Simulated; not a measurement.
# A basis-limit estimate, worked out

An elementary step of CH$_{11}$NOSi$_{2}$, closed shell (Si₂H₆O ([SiH3][O][SiH3]) + CH₅N ([CH3][NH2]) → CH₉NOSi₂ ([CH3][NH][SiH2][O][SiH3]) + H₂; bonds formed: Si1–N8, H2–H7; bonds broken: Si1–H2, H7–N8). “Start” is the structure reached by relaxing down from the saddle towards the reactants; PBE0-D4/def2-TZVP structures. The saddle:

```
16
angstrom
Si -0.7954 0.4981 0.3501
H 1.1527 0.7588 -0.0091
O -0.9601 1.0877 -1.1651
Si 0.2452 1.7060 -2.1247
H -0.4590 1.3258 1.5295
H -2.1889 0.0204 0.6240
H 0.9721 -0.3996 0.1792
N 0.0837 -1.1360 0.4392
C 0.0987 -1.8287 1.7256
H 1.1901 0.6535 -2.5773
H 0.9717 2.8386 -1.5034
H -0.4811 2.2134 -3.3206
H -0.1616 -1.7445 -0.3355
H 0.6093 -1.1979 2.4555
H 0.6386 -2.7729 1.6513
H -0.9160 -2.0226 2.0814
```

Computed with an electronic-structure code (basis: def2-TZVPP and def2-QZVPP); correlated methods freeze the cores.

Energies in eV:

| quantity | saddle | start |
| --- | --- | --- |
| Hartree–Fock, triple zeta (X = 3) | -20450.32436 | -20452.65700 |
| Hartree–Fock, quadruple zeta (X = 4) | -20451.08329 | -20453.40978 |
| MP2 correlation, X = 3 | -25.24968 | -24.71484 |
| MP2 correlation, X = 4 | -27.04625 | -26.49920 |
| CCSD(T) correlation, X = 3 | -27.87817 | -27.38549 |

Question: Work out the barrier at the basis limit: extrapolate Hartree–Fock as E(X) = E∞ + A exp(−7.88 √X) and the MP2 correlation as E(X) = E∞ + B X^−2.97 (the exponents that Neese and Valeev fitted for def2-TZVPP and QZVPP), then add CCSD(T) − MP2 in triple zeta.

Answer: Each step is linear, so take the differences first (saddle − start): Hartree–Fock 2.33264 (X = 3) and 2.32649 (X = 4); MP2 correlation -0.53484 and -0.54705; CCSD(T) correlation -0.49268.
Two points give E∞ = E(4) + w [E(4) − E(3)], with w = 1/(exp(7.88 (2 − √3)) − 1) = 0.1377 for Hartree–Fock and w = 1/((4/3)^2.97 − 1) = 0.7407 for the correlation.
Hartree–Fock: 2.32649 + 0.1377 × (-0.00615) = 2.3256 eV.
MP2 correlation: -0.54705 + 0.7407 × (-0.01221) = -0.5561 eV.
CCSD(T) − MP2: -0.49268 − (-0.53484) = 0.0422 eV.
Sum: 2.3256 + (-0.5561) + 0.0422 = 1.8117 eV, or 41.78 kcal/mol. Plain CCSD(T) in triple zeta gives 1.8400 eV, so the larger basis shifts the result by -0.0283 eV.

No T1 diagnostic of these runs exceeds 0.012.

Labels in which every atom is bracketed show which atoms are joined, not bond orders.

For scale, one of the runs: CCSD(T)/def2-TZVPP, 331 basis functions, launched by `dft run in.yaml --threads 8 --pin off --events-out ev --progress --plain --max-ram 19148MiB`. The run took 6.3 min on 8 CPU threads of an Intel Xeon (shared host), with 14 GiB of host memory at its peak.
